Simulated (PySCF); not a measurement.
H7Si3, charge +1, singlet, at a GFN2-xTB geometry (a state made from the parent by changing its charge); MP2/6-31G** run with PySCF.

Here is a job for PySCF.
```python
from pyscf import gto, scf, mp

mol = gto.M(
    atom='''
Si    1.99021143    0.48810223   -0.27569413
Si    0.02973324   -0.83196335   -0.18771791
Si   -1.95702212    0.31208490    0.45284327
H     3.42755488    0.24164392   -0.08415758
H     2.00307832    1.91755025   -0.60949375
H     0.09035199   -1.37894484   -1.55796462
H     0.50634798   -1.92392707    0.68489403
H    -3.04730110   -0.65603819    0.44410341
H    -2.15722693    1.38834973   -0.51630882
H    -1.70372071    0.85623309    1.78689012
''',
    basis='6-31g**',
    charge=1,
    verbose=4,
)

mf = scf.RHF(mol)
mf.kernel()

pt = mp.MP2(mf)
pt.kernel()
print('E(MP2) = %.10f' % pt.e_tot)
```

Q: Write the output that PySCF gives for this input, abridged.

A: 
```
PySCF version 2.14.0

[INPUT] verbose = 4
[INPUT] num. atoms = 10
[INPUT] num. electrons = 48
[INPUT] charge = 1
[INPUT] spin (= nelec alpha-beta = 2S) = 0
[INPUT] symmetry False subgroup None
[INPUT] Mole.unit = angstrom
[INPUT] Symbol           X                Y                Z      unit          X                Y                Z       unit  Magmom
[INPUT]  1 Si     1.990211430000   0.488102230000  -0.275694130000 AA    3.760954532679   0.922379535489  -0.520986399850 Bohr   0.0
[INPUT]  2 Si     0.029733240000  -0.831963350000  -0.187717910000 AA    0.056187680396  -1.572182877176  -0.354735438576 Bohr   0.0
[INPUT]  3 Si    -1.957022120000   0.312084900000   0.452843270000 AA   -3.698235826516   0.589754988612   0.855749757652 Bohr   0.0
[INPUT]  4 H      3.427554880000   0.241643920000  -0.084157580000 AA    6.477140000116   0.456640828466  -0.159034777506 Bohr   0.0
[INPUT]  5 H      2.003078320000   1.917550250000  -0.609493750000 AA    3.785269430854   3.623644802591  -1.151776262134 Bohr   0.0
[INPUT]  6 H      0.090351990000  -1.378944840000  -1.557964620000 AA    0.170740515909  -2.605828088482  -2.944126443562 Bohr   0.0
[INPUT]  7 H      0.506347980000  -1.923927070000   0.684894030000 AA    0.956859005927  -3.635695245937   1.294262141050 Bohr   0.0
[INPUT]  8 H     -3.047301100000  -0.656038190000   0.444103410000 AA   -5.758564498086  -1.239732506355   0.839233815885 Bohr   0.0
[INPUT]  9 H     -2.157226930000   1.388349730000  -0.516308820000 AA   -4.076568086236   2.623600754814  -0.975682265497 Bohr   0.0
[INPUT] 10 H     -1.703720710000   0.856233090000   1.786890120000 AA   -3.219565534650   1.618046038890   3.376732941491 Bohr   0.0

nuclear repulsion = 180.35558335331
number of shells = 45
number of NR pGTOs = 202
number of NR cGTOs = 89
basis = 6-31g**
ecp = {}

******** <class 'pyscf.scf.hf.RHF'> ********
method = RHF
initial guess = minao
damping factor = 0
level_shift factor = 0
DIIS = <class 'pyscf.scf.diis.CDIIS'>
diis_start_cycle = 1
diis_space = 8
diis_damp = 0
SCF conv_tol = 1e-09
SCF conv_tol_grad = None
SCF max_cycles = 50
direct_scf = True
direct_scf_tol = 1e-13
Set gradient conv threshold to 3.16228e-05
Initial guess from minao.
init E= -870.319295408755
  HOMO = -0.29755091632575  LUMO = -0.082298921679548  gap/eV = 5.85731
cycle= 1 E= -870.441020952582  delta_E= -0.122  |g|= 0.373  |ddm|= 2.42
  HOMO = -0.612409445552141  LUMO = -0.268400392442969  gap/eV = 9.36096
cycle= 2 E= -870.514849627792  delta_E= -0.0738  |g|= 0.0873  |ddm|= 0.704
  HOMO = -0.573033341837982  LUMO = -0.205082419007362  gap/eV = 10.01245
cycle= 3 E= -870.519499198011  delta_E= -0.00465  |g|= 0.0263  |ddm|= 0.161
  HOMO = -0.580170873575384  LUMO = -0.207173296284944  gap/eV = 10.14978
cycle= 4 E= -870.520045514648  delta_E= -0.000546  |g|= 0.00498  |ddm|= 0.0662
  HOMO = -0.580690003244252  LUMO = -0.208094021929095  gap/eV = 10.13885
cycle= 5 E= -870.520072887535  delta_E= -2.74e-05  |g|= 0.00127  |ddm|= 0.0151
  HOMO = -0.581041982474975  LUMO = -0.207993756744775  gap/eV = 10.15116
cycle= 6 E= -870.520074993269  delta_E= -2.11e-06  |g|= 0.000328  |ddm|= 0.00443
  HOMO = -0.581002664943528  LUMO = -0.2079600514433  gap/eV = 10.15101
cycle= 7 E= -870.520075155625  delta_E= -1.62e-07  |g|= 7.87e-05  |ddm|= 0.00135
  HOMO = -0.581016651715606  LUMO = -0.207944622297159  gap/eV = 10.15181
cycle= 8 E= -870.520075165312  delta_E= -9.69e-09  |g|= 2.48e-05  |ddm|= 0.000297
  HOMO = -0.581013727040656  LUMO = -0.207945937749545  gap/eV = 10.15169
cycle= 9 E= -870.520075166453  delta_E= -1.14e-09  |g|= 7.92e-06  |ddm|= 9.48e-05
  HOMO = -0.581014643714429  LUMO = -0.207945707991933  gap/eV = 10.15172
cycle= 10 E= -870.520075166589  delta_E= -1.36e-10  |g|= 2.64e-06  |ddm|= 2.92e-05
  HOMO = -0.581014236334423  LUMO = -0.207945703089132  gap/eV = 10.15171
Extra cycle  E= -870.520075166596  delta_E= -7.05e-12  |g|= 1.47e-06  |ddm|= 5.91e-06
converged SCF energy = -870.520075166596

******** <class 'pyscf.mp.mp2.RMP2'> ********
nocc = 24, nmo = 89
E(RMP2) = -870.80339260591  E_corr = -0.283317439313701
E(SCS-RMP2) = -870.824151677456  E_corr = -0.304076510859732
E_corr(same-spin) = -0.0414281726731258
E_corr(oppo-spin) = -0.241889266640575
E(MP2) = -870.8033926059
```
